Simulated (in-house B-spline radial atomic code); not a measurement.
Radial electron density of Db3+, [Kr] 4d10 4f14 5s2 (5p1/2)1 (5p3/2)4 (5d3/2)4 (5d5/2)5 5f14 6s2 6p6 6d2 7s2. Computed with an all-electron radial atomic-structure program (B-spline basis): Dirac-Kohn-Sham B3LYP, spherical fractional occupations, Fermi nucleus of rms radius 5.95995 fm.

Caution: exact exchange at fractional occupations of open shells leaves self-interaction of up to several eV.

Columns: r (bohr), 4πr²n(r) (electrons per bohr), bar.

```
 0.00019    5.794 #
0.000239     8.08 ##
0.000301    11.13 ##
0.000378    15.07 ###
0.000475    20.22 ####
0.000597    26.85 ######
0.000749    35.22 #######
0.000942    45.81 ##########
 0.00118     58.6 ############
 0.00149    74.47 ################
 0.00187     92.4 ###################
 0.00235    112.3 ########################
 0.00295    132.9 ############################
 0.00371    152.5 ################################
 0.00466    168.3 ###################################
 0.00585    177.3 #####################################
 0.00735    177.9 #####################################
 0.00924    170.3 ####################################
  0.0116      159 #################################
  0.0146    152.4 ################################
  0.0183    158.7 #################################
   0.023    179.4 ######################################
  0.0289    202.6 ###########################################
  0.0363      209 ############################################
  0.0457    191.5 ########################################
  0.0574    172.6 ####################################
  0.0721    181.8 ######################################
  0.0906    207.3 ############################################
   0.114    199.2 ##########################################
   0.143    156.8 #################################
    0.18    142.1 ##############################
   0.226    159.7 ##################################
   0.284    139.7 #############################
   0.356    85.74 ##################
   0.448    59.57 #############
   0.563    58.85 ############
   0.707    49.48 ##########
   0.888    33.88 #######
    1.12    21.09 ####
     1.4    11.93 ###
    1.76    5.959 #
    2.21    3.026 #
    2.78    1.435 
     3.5   0.4769 
    4.39  0.09102 
    5.52 0.007876 
    6.93 0.0002689 
    8.71 2.732e-06
```

On this grid the curve has 4 maxima, near 0.00735, 0.0363, 0.0906, 0.226 bohr.

The 6d3/2 radial function P(r) = rR(r), positive near the nucleus, with its small component Q(r) (sign convention: Q ≈ (P' + κP/r)/2c):

| r (bohr) | P | Q |
| --- | --- | --- |
| 0.00371 | 0.0009851 | 0.002366 |
| 0.00585 | 0.002744 | 0.005012 |
| 0.00924 | 0.007717 | 0.0101 |
| 0.0146 | 0.02116 | 0.0187 |
| 0.023 | 0.05351 | 0.03008 |
| 0.0363 | 0.1168 | 0.0383 |
| 0.0574 | 0.1914 | 0.03046 |
| 0.0906 | 0.1638 | 0.001155 |
| 0.143 | -0.0873 | -0.02212 |
| 0.226 | -0.2724 | -0.006246 |
| 0.356 | 0.1068 | 0.01487 |
| 0.563 | 0.3983 | 0.002508 |
| 0.888 | -0.2281 | -0.009504 |
| 1.4 | -0.8226 | -0.005465 |
| 2.21 | -0.6492 | -0.0005478 |
| 3.5 | -0.2033 | 0.0003542 |
| 5.52 | -0.01918 | 6.301e-05 |

The calculation behind this took 2 s of wall time on one thread (processor not recorded).
